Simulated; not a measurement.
The iodine ion I3+, 50 electrons, occupied as [Kr] 4d10 5s2 5p2. All-electron calculation, scalar-relativistic Kohn-Sham, exchange-only B88, spin-unpolarised, spherical densities, point nucleus. Program: a radial shooting solver on a logarithmic mesh with Libxc functionals.

Normalised radial functions P(r) = r R(r), r in bohr:

```
   r/bohr * 4s (the largest magnitude, 1.36, reaches the edge; | marks zero)
 0.001092                             |*
 0.001444                             | *
 0.001911                             | *
 0.002528                             |  *
 0.003372                             |  *
 0.004462                             |   *
 0.005904                             |    *
 0.007812                             |     *
  0.01042                             |     *
  0.01379                             |     *
  0.01824                             |     *
  0.02413                             |   *
  0.03193                             |*
  0.04259                          *  |
  0.05635                     *       |
  0.07456                   *         |
  0.09865                     *       |
   0.1316                            *|
   0.1741                             |        *
   0.2304                             |              *
   0.3048                             |          *
   0.4065                       *     |
   0.5379       *                     |
   0.7117  *                          |
   0.9416         *                   |
    1.256                    *        |
    1.662                          *  |
    2.199                             *
    2.909                             *
     3.88                             *
    5.134                             *
    6.793                             *
```

4s: eigenvalue -211.35 eV, 3 radial nodes at r = 0.0339, 0.135, 0.372 bohr, <r> = 0.740 bohr, 90 % of the charge inside 1.07 bohr.

Cost: the calculation behind this took 0.23 s of wall time on one thread (processor not recorded).
